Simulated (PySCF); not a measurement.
# Structure revision by computed shifts

A compound C5H8O2Si gives the data below (simulated from a calculation) and was assigned the structure `CC#CCC(=O)O[SiH3]`.

¹³C{¹H} NMR (computed): δ 194.1 (C), 99.7 (C), 87.3 (C), 41.2 (CH2), 5.2 (CH3).

¹H NMR (600 MHz, computed): δ 5.02 (t, 2H), 3.55 (br s, 1H), 2.51 (t, 2H), 2.24 (s, 3H).

PySCF 2.14.0 with density-fitted response routines calculation with GFN2-xTB structure and shieldings: GIAO PBE0/pcSseg-1; one computed conformer, fast rotation and ring inversion assumed for equivalent nuclei, no solvent model, relativity neglected.

Scale: TMS for ¹H (31.72 ppm) and ¹³C (186.93 ppm) (reference shieldings calculated alike).

Task: Compare with the shifts computed for the proposed structure, pairing carbons in order of shift.

Result: Atom-mapped SMILES (the numbers label the heavy atoms): `[CH3:1][C:2]#[C:3][CH2:4][C:5](=[O:6])[O:7][SiH3:8]`. Hydrogens are named by the atom that carries them.

```csv
atom,computed for proposal,given list,difference
C5,174.7,194.1,-19.4
C2,86.7,99.7,-13.0
C3,78.4,87.3,-8.9
C4,30.4,41.2,-10.8
C1,4.8,5.2,-0.4
```

The rms difference is 12.2 ppm and the largest -19.4 ppm at C5 (carbonyl carbon). The proposal doesn't fit.

Task: Which isomer fits?

Result: SMILES CC#CC(=O)C[SiH2]O.

1. Carbon types of the structure: 3 × C, 1 × CH2, 1 × CH3, leaving 3 H on heteroatoms.
2. δC 194.1: carbonyl carbon of an ynone.
3. δC 99.7, 87.3: alkyne carbon; the triple bond shields along its axis, which puts it between sp3 and sp2 carbons.
4. δC 41.2: sp3 CH2 bonded to Si, α to a carbonyl; the adjacent C=O deshields it moderately.
5. δH 3.55: hydrogen on an oxygen bonded to Si; exchangeable; this is the value without hydrogen bonding to other molecules.

Other isomers checked: CC#C[SiH2]OC(C)=O (rms 12.9 ppm); CC#CC(=O)CO[SiH3] (rms 15.5 ppm).

This is the structure that produced the data.

Exchangeable OH/NH protons stand at their gas-phase positions; hydrogen bonding in a real sample shifts them, mostly to higher δ. Shifts are as computed. Against solution values, carbons near 30 ppm lie about +3 ppm off and those near 130 ppm about +5 ppm. Of 1309 compounds with measured shifts, 239 miss one by over three times the rms of a fit or turn the order of signals round; such compounds aren't used in these exercises. Multiplicities follow the n + 1 count of equivalent neighbours, as no J values were calculated; m marks all less simple cases, F and P coupling included.

Time and hardware: 4 timed runs behind this (PBE0/pcSseg-1 NMR shielding; inputs of 16 atoms) took 30 to 75 s of wall time each, on one thread of various Arm Neoverse and Intel Xeon processors. The hosts were shared with other jobs, which can slow a run.
